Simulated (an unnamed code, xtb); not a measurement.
**Ligand exchange: Cd(CH3)Br + C5H7N → Cd(CH3)2 + C4H4BrN**

Species: Cd(CH3)Br, singlet; C5H7N (2-methyl-1H-pyrrole) `Cc1ccc[nH]1`, singlet; Cd(CH3)2 (dimethylcadmium), singlet; C4H4BrN `Brc1ccc[nH]1`, singlet. The partners trade Br for CH3: Cd–Br and C–CH3 bonds give way to Cd–CH3 and C–Br.

Shapes, held fixed at every level: PBE0-D4/def2-TZVP. Programs: unnamed code, xtb 6.7.1. Electronic energies: no zero-point or thermal term.

Estimate ΔE of this reaction.

The highest level, CCSD(T)/def2-TZVPP, gives ΔE = +200.5 kJ/mol; the levels span +163.9 to +228.5. The column of differences is taken from that level and isn't an error. No measured value is set beside it here. For atoms past krypton def2 sets carry core potentials with scalar relativity. Relativity is left out for Br. Outer-core shells of Br, Cd are correlated in most correlated rows, in sets that cover them unevenly.

```json
{"level": "GFN0-xTB", "kind": "semi-empirical", "ΔE (kJ/mol)": "+163.9", "less CCSD(T)/def2-TZVPP": "-36.6"}
{"level": "SPW92/def2-TZVPP", "kind": "LDA", "ΔE (kJ/mol)": "+194.6", "less CCSD(T)/def2-TZVPP": "-5.9"}
{"level": "r2SCAN-D4/def2-TZVPP", "kind": "meta-GGA", "ΔE (kJ/mol)": "+210.1", "less CCSD(T)/def2-TZVPP": "+9.6"}
{"level": "BHLYP-D4/def2-TZVPP", "kind": "global hybrid", "ΔE (kJ/mol)": "+228.5", "less CCSD(T)/def2-TZVPP": "+28.0"}
{"level": "B2PLYP/def2-TZVPP", "kind": "double hybrid", "ΔE (kJ/mol)": "+208.1", "less CCSD(T)/def2-TZVPP": "+7.6"}
{"level": "MP2/def2-SVP", "kind": "perturbation theory", "ΔE (kJ/mol)": "+223.5", "less CCSD(T)/def2-TZVPP": "+23.0"}
{"level": "MP2/def2-TZVPP", "kind": "perturbation theory", "ΔE (kJ/mol)": "+192.2", "less CCSD(T)/def2-TZVPP": "-8.3"}
{"level": "CCSD/def2-TZVPP", "kind": "coupled cluster or CI", "ΔE (kJ/mol)": "+208.7", "less CCSD(T)/def2-TZVPP": "+8.2"}
{"level": "CCSD(T)/def2-TZVPP", "kind": "coupled cluster or CI", "ΔE (kJ/mol)": "+200.5", "less CCSD(T)/def2-TZVPP": "0.0"}
```

Run times: CCSD(T)/def2-TZVPP single point in the unnamed code (4 runs, 6 to 13 atoms), 50 s to 2.8 min each on 2 to 4 threads. The times give a sense of scale. Some hosts were shared with other jobs. The unnamed code was a development build.
